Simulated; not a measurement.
The numbers below are computed, except where a source is named.
No85+, 17 electrons, occupied as [Ne] 3s2 3p5. Level of theory: scalar-relativistic Kohn-Sham, LDA (Slater exchange, VWN5 correlation), spin-polarised, spherical densities, finite nucleus; open shells are filled with parallel spins first (spin-orbit coupling, left out, can overturn this in heavy ions); Fermi nuclear charge, rms radius 5.9 fm (estimated from 0.836 A^(1/3) + 0.57 fm) (a radial shooting solver on a logarithmic mesh with Libxc functionals).

Radial electron density D(r) = 4 pi r^2 rho(r):

```
   r/bohr * D(r) (the largest magnitude, 187, reaches the edge; | marks zero)
0.0009349 |         *
  0.00116 |            *
 0.001429 |                *
 0.001773 |                    *
 0.002183 |                        *
 0.002709 |                             *
 0.003362 |                                  *
  0.00414 |                                       *
 0.005138 |                                          *
 0.006377 |                                            *
 0.007851 |                                           *
 0.009744 |                                         *
  0.01209 |                                      *
  0.01489 |                                     *
  0.01848 |                                       *
  0.02275 |                                            *
  0.02824 |                                                   *
  0.03505 |                                                      *
  0.04315 |                                                *
  0.05355 |                                   *
  0.06646 |                       *
  0.08183 |                   *
   0.1016 |                     *
    0.126 |                    *
   0.1552 |            *
   0.1926 |    *
   0.2371 |*
   0.2943 *
   0.3653 *
```

D(r) has 3 maxima, at r = 0.00680, 0.0342, 0.108 bohr, and minima at 0.0150, 0.0812 bohr, inside which lie 1.85, 10.43 electrons.

The calculation behind this took 0.12 s (wall time) on one thread (processor not recorded).
